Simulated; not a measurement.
Consider the substitution at a C–C bond: `CC(Cl)CCl` + `[OH][Ge]([F])([F])[F]` → `C[O][Ge]([F])([F])[F]` + `ClCCCl`.

Program: an electronic-structure code. Geometries: PBE0-D4/def2-TZVP. ΔE: electronic, gas phase. CCSD(T)/CBS is the MP2 limit (def2-TZVPP, def2-QZVPP) plus CCSD(T) − MP2 in def2-TZVPP, frozen cores. This one scheme is used for every species. DFT in def2-TZVPP. B3LYP here is the variant with VWN-RPA as its local correlation; programs differ in this. For Ge outer-core shells are correlated without core-valence functions, which leaves a few kJ/mol of doubt a bond. Scalar relativity is left out up to krypton. Each species was taken in one conformer, which may not be the lowest.

`CC(Cl)CCl`:

Cartesian coordinates in Å:
```
C 0.033 -1.303 -0.072
C 0.258 0.065 0.521
Cl 2.019 0.346 0.761
C -0.236 1.208 -0.338
Cl -2.013 1.166 -0.482
H -1.037 -1.473 -0.205
H 0.525 -1.386 -1.043
H 0.432 -2.076 0.585
H -0.184 0.139 1.515
H 0.026 2.168 0.103
H 0.177 1.146 -1.345
```

`[OH][Ge]([F])([F])[F]`:

```xyz
6

O     0.758   -0.200   -1.160
Ge   -0.254    0.176    0.188
F    -1.217    1.506   -0.233
F    -1.277   -1.114    0.624
F     0.635    0.572    1.586
H     1.354   -0.939   -1.005
```

`C[O][Ge]([F])([F])[F]`:

Cartesian coordinates in Å:
```
C 0.208 0.652 1.254
O -0.747 0.379 0.232
Ge -0.307 -0.558 -1.147
F 0.954 0.154 -2.048
F -1.663 -0.711 -2.154
F 0.233 -2.120 -0.729
H -0.306 1.245 2.010
H 1.053 1.227 0.867
H 0.574 -0.269 1.715
```

`ClCCCl`:

```xyz
8

Cl    0.452    1.737    1.184
C    -0.428    0.607    0.126
C     0.428   -0.607   -0.126
Cl   -0.453   -1.738   -1.183
H    -1.356    0.340    0.627
H    -0.654    1.131   -0.801
H     1.356   -0.340   -0.628
H     0.655   -1.130    0.801
```

```csv
level,ΔE (kJ/mol),difference from CCSD(T)/CBS
PBE-D4,65.7,-4.5
r2SCAN-D4,67.5,-2.7
PBE0-D4,67.6,-2.6
B3LYP-D4,60.5,-9.7
ωB97X-V,63.7,-6.5
ωB97M-V,67.9,-2.3
B2PLYP,62.9,-7.3
PBE,63.0,-7.2
r2SCAN,66.9,-3.3
PBE0,65.3,-4.9
B3LYP,56.1,-14.1
HF/def2-TZVPP,51.3,-18.9
MP2/def2-TZVPP,76.3,6.1
SCS-MP2/def2-TZVPP,68.1,-2.1
CCSD/def2-TZVPP,66.4,-3.8
CCSD(T)/def2-TZVPP,68.5,-1.7
HF/def2-QZVPP,50.6,-19.6
MP2/def2-QZVPP,77.0,6.8
SCS-MP2/def2-QZVPP,69.0,-1.2
HF/CBS(def2),50.5,-19.7
MP2/CBS(def2),78.0,7.8
CCSD/CBS(def2),68.0,-2.2
CCSD(T)/CBS,70.2,0
```

Largest T1 diagnostic among the species: 0.012.

In def2-TZVPP, CCSD(T) changes the Hartree–Fock value by +17.2 kJ/mol (the triples alone add +2.1 kJ/mol) and MP2 changes it by +25.0 kJ/mol. The D4 term adds +4.4 kJ/mol with B3LYP and +2.3 kJ/mol with PBE0; it sums over pairs of atoms, weighted by their polarisabilities, and B3LYP, whose exchange is more repulsive, gets the larger term.

CCSD(T)/CBS has its own doubt, a few kJ/mol and more with outer-core shells, so smaller differences from it don't rank the levels.

Wall times of runs on species here (6 to 11 atoms): PBE-D4/def2-TZVPP single point (4 runs), 1.5 to 17 s each on 2 to 4 threads; r2SCAN-D4/def2-TZVPP single point (4 runs), 2.9 to 21 s each on 2 to 4 threads; B97M-V/def2-TZVPP single point (3 runs), 4.7 to 41 s each on 2 to 4 threads; CCSD(T)/def2-QZVPP single point, 18 s on one NVIDIA H100 GPU, with 2 threads; PBE0-D4/def2-TZVP relaxation (4 runs), 14 s to 2.1 min each on 2 to 4 threads, plus one NVIDIA H100 GPU for one of the runs; PBE0-D4/def2-TZVP vibrational analysis (2 runs), 59 s to 2 min each on 4 threads. They ran on various AMD EPYC, Arm Neoverse and Intel Xeon processors (where recorded). Some hosts and some GPUs were shared, and the program was a development build.
